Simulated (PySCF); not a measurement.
**Cu(NCMe)(CF3): computed shieldings and shifts**

Cu(NCMe)(CF3), C3H3CuF3N, point group C1.

Cartesian coordinates in Å; atom numbers follow the order of the lines, from 1:
```xyz
11

Cu    0.0119   -0.0197   -1.3148
N     0.0046   -0.0363    0.5628
C    -0.0020   -0.0354    1.7169
C    -0.0103   -0.0325    3.1630
H    -0.9287    0.4480    3.5300
H     0.8619    0.5212    3.5401
H     0.0268   -1.0654    3.5385
C     0.0278    0.0205   -3.2613
F    -1.0530   -0.5605   -3.8486
F     1.0979   -0.6066   -3.8204
F     0.0611    1.2812   -3.7752
```

GIAO calculations in PySCF on the PBE0-D3(BJ)/def2-SVP structure: isolated species, non-relativistic, equivalent atoms averaged; basis pcSseg-1 (pcSseg-2 on Cu).

Question: Give the isotropic shieldings (ppm) with B3LYP, PBE, PBE0.

Answer: 
```
             atoms                       environment  B3LYP    PBE   PBE0
               Cu1                 Cu bonded to C, N   1017    835   1074
        F9/F10/F11              fluorine bonded to C  216.2  196.1  222.6
                N2          nitrogen bonded to C, Cu   27.1   35.6   31.0
                C8          carbon bonded to Cu, 3 F   26.8   26.6   35.4
                C3             carbon bonded to C, N   64.0   72.5   67.0
                C4           carbon bonded to C, 3 H  178.5  179.1  183.1
          H5/H6/H7  hydrogen on a carbon bonded to C  29.20  29.05  29.06
HOMO–LUMO gap (eV)                                 –   4.78   3.03   5.17
```

Question: And the chemical shifts, against references computed in the same way?

Answer: 
| atoms | nucleus, reference | B3LYP | PBE | PBE0 |
| --- | --- | --- | --- | --- |
| F9/F10/F11 | $^{19}$F, CFCl3 | -44.3 | -51.3 | -45.4 |
| N2 | $^{15}$N, NH3 | 236.5 | 229.4 | 234.6 |
| C8 | $^{13}$C, TMS | 152.4 | 153.5 | 149.0 |
| C3 | $^{13}$C, TMS | 115.2 | 107.5 | 117.4 |
| C4 | $^{13}$C, TMS | 0.7 | 1.0 | 1.3 |
| H5/H6/H7 | $^{1}$H, TMS | 2.19 | 2.14 | 2.20 |

Question: Which part of the shielding of Cu1 depends on the functional?

Answer: Diamagnetic: B3LYP 2406, PBE 2406, PBE0 2406 ppm; paramagnetic: B3LYP -1389, PBE -1571, PBE0 -1333 ppm. The diamagnetic part, set mainly by inner electrons, hardly moves; the paramagnetic part goes with low-lying magnetically allowed excitations and carries the spread.

Question: What couplings does PBE/pcJ-1 (pcSseg-1 on Cu) (spin–dipole term only in couplings to heteroatoms) give?

Answer: $^{1}J$(C8,F9) = -448.2, $^{1}J$(C4,H5) = 132.3, $^{1}J$(C3,C4) = 63.2, $^{1}J$(N2,C3) = -32.8, $^{2}J$(N2,C8) = -19.8, $^{2}J$(H5,H6) = -16.3, $^{2}J$(C3,H5) = -8.7, $^{2}J$(F9,F10) = 2.7, $^{3}J$(C3,C8) = 5.1, $^{3}J$(N2,F9) = -3.9 Hz (averaged over equivalent pairs; isotopes $^{13}$C, $^{19}$F, $^{1}$H, $^{15}$N).

Unscaled 19F shifts against computed CFCl3 carry errors that often reach 10 to 50 ppm. Experimental scales use liquid or dissolved standards, which lie at an offset from isolated NH3 (liquid NH3: subtract about 20 ppm). Unscaled 15N shifts of sp2 nitrogen come out 20 to 40 ppm too high even then.

Wall-clock times with 11 atoms in the input: B3LYP/pcSseg-1 Cu:pcSseg-2 NMR shielding, 34 s; PBE0/pcSseg-1 Cu:pcSseg-2 NMR shielding, 48 s; PBE/pcSseg-1 Cu:pcSseg-2 NMR shielding, 53 s; PBE/pcJ-1 Cu:pcSseg-1 indirect spin-spin coupling, 68 s. They ran on one thread of Arm Neoverse V1. The times give a sense of scale, and aren't a controlled comparison. The hosts were shared, so the times are rough.
